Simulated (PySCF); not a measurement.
# Fine-structure interval of Ra⁷¹⁺ by level of theory

Ra⁷¹⁺ [Ne] 3s2 3p5 [3p1/2^2 3p3/2^3, M_J = 3/2] → Ra⁷¹⁺ [Ne] 3s2 3p5 [3p1/2^1 3p3/2^4, M_J = 1/2], as a difference of total energies. All numbers are calculated (PySCF 2.14, the two-component X2C-1e Hamiltonian, in an even-tempered Gaussian basis (17 s from 26 bohr⁻², ratio 2.4; 15 p from 34 bohr⁻², ratio 2.4; 4 d from 120 bohr⁻², ratio 2.6; 4 f from 180 bohr⁻², ratio 2.6)). Correlated levels: 1s2 frozen; the 50 highest virtual spinors dropped. "Screened" scales the spin-orbit matrix elements by Boettger's factors to mimic the two-electron term; Breit and QED terms are absent.

```csv
method,fine-structure interval (cm⁻¹)
GHF (screened spin-orbit),6637700
GMP2 (screened spin-orbit),6637900
GHF (bare spin-orbit),6819700
```
